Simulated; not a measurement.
Th XIX, configuration [Xe] 4f14 5d4.

Method: non-relativistic Kohn-Sham, PBE, spin-polarised, spherical densities, point nucleus; open shells are filled with parallel spins first (spin-orbit coupling, left out, can overturn this in heavy ions); relativity is left out, which matters for an element this heavy; computed with a radial shooting solver on a logarithmic mesh with Libxc functionals.

Energy parts (hartree):
part                       energy
total                 -24256.5506
kinetic                24252.2083
electron-nucleus      -56595.0901
Hartree                 8492.6667
exchange-correlation    -406.3355

Orbitals (lengths in bohr, moments of r in powers of bohr; <r^-3> diverges for s and p1/2):
orbital	occ.	eigenvalue (hartree)	<r^-3>
1s up	1	-3539.833	-
1s down	1	-3539.833	-
2s up	1	-621.8177	-
2s down	1	-621.7774	-
2p up	3	-601.5480	26260
2p down	3	-601.5169	26270
3s up	1	-165.0816	-
3s down	1	-165.0638	-
3p up	3	-155.2294	5918
3p down	3	-155.2121	5918
3d up	5	-136.8491	1074
3d down	5	-136.8220	1074
4s up	1	-50.53535	-
4s down	1	-50.50771	-
4p up	3	-46.02696	1517
4p down	3	-45.99655	1516
4d up	5	-37.64227	251.9
4d down	5	-37.60469	251.9
4f up	7	-26.06992	63.91
4f down	7	-26.02950	64.01
5s up	1	-20.16214	-
5s down	1	-19.95631	-
5p up	3	-18.35817	399.6
5p down	3	-18.14962	402.1
5d up	4	-15.14741	60.23
5d down	0	-14.93835	60.38

The highest occupied level is 5d up at -412.18 eV. For comparison, the ionisation energy in NIST's Atomic Spectra Database is 424 eV (theoretical). In exact Kohn-Sham theory the highest level is minus the ionisation energy, but local and semilocal functionals leave it too shallow, through self-interaction and a potential that decays too fast; potentials with the right tail come closer.

Run time: the run behind this needed 0.2 s (wall time) on one thread (processor not recorded).
